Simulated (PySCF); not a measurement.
## Basis-set dependence of population analyses: `Cc1cccc(F)c1`

C₇H₇F.
Bonds: C1–C2, C2–C3 (aromatic), C3–C4 (aromatic), C4–C5 (aromatic), C5–C6 (aromatic), C6–F7, C6–C8 (aromatic), C2–C8 (aromatic). Hydrogens: H9, H10, H11 on C1; H12 on C3; H13 on C4; H14 on C5; H15 on C8.

PBE0 throughout (PySCF), one geometry, spherical d and f functions. Isolated species at its PBE0-D3(BJ)/def2-SVP geometry, gas phase. The first 7 of 13 kinds of atom are listed.

Mulliken charges (e):

```
        basis  functions      C1      C2      C3      C4      C5      C6      F7
       STO-3G         47  -0.239  +0.008  -0.098  -0.082  -0.115  +0.102  -0.070
     pcSseg-0         86  -0.603  -0.221  -0.168  -0.246  -0.213  +0.257  -0.364
        6-31G         86  -0.557  +0.063  -0.178  -0.172  -0.190  +0.297  -0.329
       6-31G*        126  -0.603  +0.139  -0.210  -0.165  -0.258  +0.435  -0.326
      cc-pVDZ        147  -0.004  -0.138  -0.003  +0.012  -0.034  +0.155  -0.168
     def2-SVP        147   0.000  -0.107  -0.022  -0.013  -0.088  +0.284  -0.209
     pcSseg-1        171  -0.147  -0.317  -0.035  -0.076  -0.155  +0.334  -0.278
  aug-cc-pVDZ        247  +0.200  +0.784  +0.851  +0.256  +0.483  +0.116  -0.629
6-311+G(2d,p)        258  -0.687  +0.994  -0.580  -0.170  +0.147  -0.051  -0.310
    def2-TZVP        290  -0.402  +0.179  -0.203  -0.094  -0.218  +0.308  -0.190
```

IAO charges (e):

```
        basis  functions      C1      C2      C3      C4      C5      C6      F7
       STO-3G         47  -0.397  -0.001  -0.151  -0.132  -0.182  +0.145  -0.082
     pcSseg-0         86  -0.427  +0.017  -0.169  -0.138  -0.199  +0.262  -0.237
        6-31G         86  -0.440  +0.031  -0.173  -0.139  -0.199  +0.269  -0.252
       6-31G*        126  -0.420  +0.029  -0.170  -0.133  -0.199  +0.300  -0.259
      cc-pVDZ        147  -0.420  +0.032  -0.174  -0.135  -0.203  +0.301  -0.259
     def2-SVP        147  -0.409  +0.030  -0.170  -0.132  -0.199  +0.298  -0.259
     pcSseg-1        171  -0.417  +0.028  -0.175  -0.137  -0.202  +0.299  -0.266
  aug-cc-pVDZ        247  -0.430  +0.032  -0.178  -0.139  -0.204  +0.303  -0.273
6-311+G(2d,p)        258  -0.431  +0.031  -0.177  -0.139  -0.203  +0.303  -0.274
    def2-TZVP        290  -0.431  +0.032  -0.177  -0.138  -0.205  +0.307  -0.273
```

**Question.** Which scheme is steadiest as the basis changes?

**Answer.** Largest range over the bases for any column: IAO 0.19 e, Mulliken 1.43 e. IAO charges move least and Mulliken charges most, counted in e. Without the minimal STO-3G basis the ranges are IAO 0.05, Mulliken 1.43 e.

**Question.** How much do the charges still move between the two largest bases, 6-311+G(2d,p) and def2-TZVP?

**Answer.** At most, over all atoms: Mulliken 0.814 e, IAO 0.005 e.

**Question.** What do the same runs give for the total energy, the frontier levels and the dipole moment?

**Answer.** 
```csv
basis,energy (Eh),HOMO (eV),LUMO (eV),μ (D)
STO-3G,-365.6915,-4.55,2.74,0.63
pcSseg-0,-369.5581,-7.17,-0.36,1.96
6-31G,-370.2980,-6.86,-0.01,1.96
6-31G*,-370.3760,-6.72,0.01,1.52
cc-pVDZ,-370.4070,-6.87,-0.21,1.55
def2-SVP,-370.1150,-6.97,-0.30,1.64
pcSseg-1,-370.3407,-7.06,-0.43,1.73
aug-cc-pVDZ,-370.4265,-7.01,-0.48,1.72
"6-311+G(2d,p)",-370.4876,-7.02,-0.49,1.75
def2-TZVP,-370.5204,-7.00,-0.42,1.67
```

The dipole is fixed by the density alone, so its range of 1.33 D shows that the density itself changes with the basis, not only its division among atoms.

Time and hardware: 10 timed runs behind this (inputs of 15 atoms) took 3.8 to 49 s of wall time each (median 17 s), on one thread (processor not recorded). Of these: PBE0/STO-3G NMR shielding, 3.8 s; PBE0/pcSseg-0 NMR shielding, 7.9 s; PBE0/def2-SVP NMR shielding, 16 s; PBE0/cc-pVDZ NMR shielding, 18 s; PBE0/6-311+G(2d,p) NMR shielding, 34 s; PBE0/def2-TZVP NMR shielding, 49 s. The times give a sense of scale, and aren't a controlled comparison.
